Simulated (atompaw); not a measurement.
## Pseudopotential generation for Fr (Z = 87): PAW (atompaw), LDA (PW92), scalar-relativistic.

The input file (atompaw 4.2.0.5):

```
Fr 87
LDA-PW scalarrelativistic loggrid 2001 logderivrange -4 5 226
7 7 6 4 0 0
7 0 1
7 1 0
6 2 0
0 0 0
c
c
c
c
c
v
v
c
c
c
c
v
v
c
c
c
v
c
2
3.00 2.40 2.60 2.15
n
n
y
0.8
n
custom polynom vanderbiltortho besselshape
bessel
2.85
3.00
2.45
3.00
3.00
3.00
PWSCFOUT
UPFDX 0.0125d0 UPFXMIN -7.d0 UPFZMESH 87.d0
END
```

Command:

```bash
atompaw < Fr.input > Fr.log
```

The program printed (summary file):

```
Completed calculations for Fr (AE)

 Exchange-correlation type: LDA, Perdew-Wang correlation

 Radial integration grid is logarithmic
 r0 =   7.9439872E-05 h =   6.9112689E-03   n =      2001 rmax =   8.0000000E+01

 Scalar relativistic calculation

 AEatom converged in 115 iterations
   nz     =  87.00
   delta  =       5.868440998184E-15

 All Electron Orbital energies:
  n  l      occupancy      energy
  1  0      2.0000000E+00 -7.4485845E+03
  2  0      2.0000000E+00 -1.3627162E+03
  3  0      2.0000000E+00 -3.3611462E+02
  4  0      2.0000000E+00 -8.1255980E+01
  5  0      2.0000000E+00 -1.6311304E+01
  6  0      2.0000000E+00 -2.1093015E+00
  7  0      1.0000000E+00 -1.7152825E-01
  2  1      6.0000000E+00 -1.1518497E+03
  3  1      6.0000000E+00 -2.7672150E+02
  4  1      6.0000000E+00 -6.1821132E+01
  5  1      6.0000000E+00 -1.0551904E+01
  6  1      6.0000000E+00 -9.0692350E-01
  7  1      0.0000000E+00 -4.7847351E-02
  3  2      1.0000000E+01 -2.2078240E+02
  4  2      1.0000000E+01 -4.0802746E+01
  5  2      1.0000000E+01 -4.2410331E+00
  6  2      0.0000000E+00 -2.2902958E-02
  4  3      1.4000000E+01 -1.7969828E+01

 Total energy
   Total                    :   -48492.19249454117380

 ---
 Completed calculations for Fr (SC)

 Exchange-correlation type: LDA, Perdew-Wang correlation

 Radial integration grid is logarithmic
 r0 =   7.9439872E-05 h =   6.9112689E-03   n =      2001 rmax =   8.0000000E+01

 Scalar relativistic calculation

 SCatom converged in   6 iterations
   nz     =  87.00
   delta  =       1.707737729121E-15

 Valence Electron Orbital energies:
  n  l      occupancy      energy
   6  0      2.0000000E+00 -2.1093015E+00
   7  0      1.0000000E+00 -1.7152825E-01
   6  1      6.0000000E+00 -9.0692349E-01
   7  1      0.0000000E+00 -4.7847350E-02
   6  2      0.0000000E+00 -2.2902958E-02

 Total energy
   Total                    :   -48492.19249452196527
   Valence                  :     -860.53999290907825

 PAW parameters:
       lmax =            2
         rc =    3.0016088881595420
        irc =         1526
   rc_shape =    2.4060376977547575
    rc_vloc =    2.6140980918857015
    rc_core =    2.1541519575468215
   Vloc: truncated form - Vps(r)=A.sin(qr)/r for r<rc
   Projector type: polynomial pseudization + Vanderbilt ortho.
   Bessel compensation charge shape zeroed at   2.4060E+00

 Number of basis functions     6
 No.   n  nodes  l      Energy         Cp coeff         Occ
  1    6    5    0   -0.2109302E+01 -0.4453246E+01  0.2000000E+01
  2    7    6    0   -0.1715282E+00  0.4885724E+02  0.1000000E+01
  3    6    4    1   -0.9069235E+00  0.1311892E+02  0.6000000E+01
  4    7    5    1   -0.4784735E-01  0.8043747E+03  0.0000000E+00
  5    6    3    2   -0.2290296E-01  0.2702110E+04  0.0000000E+00
  6  999    4    2    0.8000000E+00  0.7437761E+02  0.0000000E+00

 Eigenvalues of overlap operator (in the basis of projectors):
    1        4.34242457E-01
    2        4.88453134E-01
    3        1.15702103E+00
    4        4.84045586E+01
    5        1.03283685E+03
    6        1.06234787E+03

 Orbital leakage outside PAW augmentation regions
   orb  is_core?  %out_of_sphere
   1 0    T           0.00
   2 0    T           0.00
   3 0    T          -0.00
   4 0    T           0.00
   5 0    T           0.00
   6 0    F           3.19
   7 0    F          92.98
   2 1    T           0.00
   3 1    T           0.00
   4 1    T           0.00
   5 1    T           0.00
   6 1    F          16.37
   7 1    F          97.59
   3 2    T           0.00
   4 2    T           0.00
   5 2    T           0.03
   6 2    F          89.31
   4 3    T           0.00

 Summary of PAW energies
   Total valence energy     :   -860.53999508759216
   Smooth energy            :     38.25480128015750
   One center               :   -898.79479636774965
   Smooth kinetic           :     10.81234827335342
   Vloc energy              :     17.12839360467825
   Smooth exch-corr         :    -10.10834343911096
   One-center xc            :   -820.78733285978592
```

The run took about 55 s on one core of a shared server CPU.
